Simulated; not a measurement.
Ac LVI, configuration [Ar] 3d10 4s2 4p4 (the NIST ground configuration). Method: Dirac Kohn-Sham, relativistic LDA (MacDonald-Vosko exchange, VWN5 correlation), spin-unpolarised, spherical densities, finite nucleus; open shells fill j = l - 1/2 first; Fermi nuclear charge, rms radius 5.6697 fm; computed with a radial shooting solver on a logarithmic mesh with Libxc functionals.

Unscreened Slater integrals over Kohn-Sham orbitals (eV). Large and small components are both included.

| integral | value |
|---|---|
| F0(4p3/2,4p3/2) | 75.562 |
| F2(4p3/2,4p3/2) | 38.897 |
| F0(4p3/2,4p1/2) | 78.313 |
| G2(4p3/2,4p1/2) | 38.458 |
| F0(4p3/2,4s1/2) | 77.645 |
| G1(4p3/2,4s1/2) | 51.162 |
| F0(4p3/2,3d5/2) | 95.719 |
| F2(4p3/2,3d5/2) | 28.094 |
| G1(4p3/2,3d5/2) | 8.9639 |
| G3(4p3/2,3d5/2) | 9.1528 |
| F0(4p1/2,4p1/2) | 81.591 |
| F0(4p1/2,4s1/2) | 80.759 |
| G1(4p1/2,4s1/2) | 53.235 |
| F0(4p1/2,3d5/2) | 101.80 |
| G3(4p1/2,3d5/2) | 10.289 |
| F0(4s1/2,4s1/2) | 80.038 |
| F0(4s1/2,3d5/2) | 99.839 |
| G2(4s1/2,3d5/2) | 9.7736 |
| F0(3d5/2,3d5/2) | 172.52 |
| F2(3d5/2,3d5/2) | 88.737 |
| F4(3d5/2,3d5/2) | 57.289 |

Time and hardware: the calculation behind this needed 0.08 s on one thread (processor not recorded).
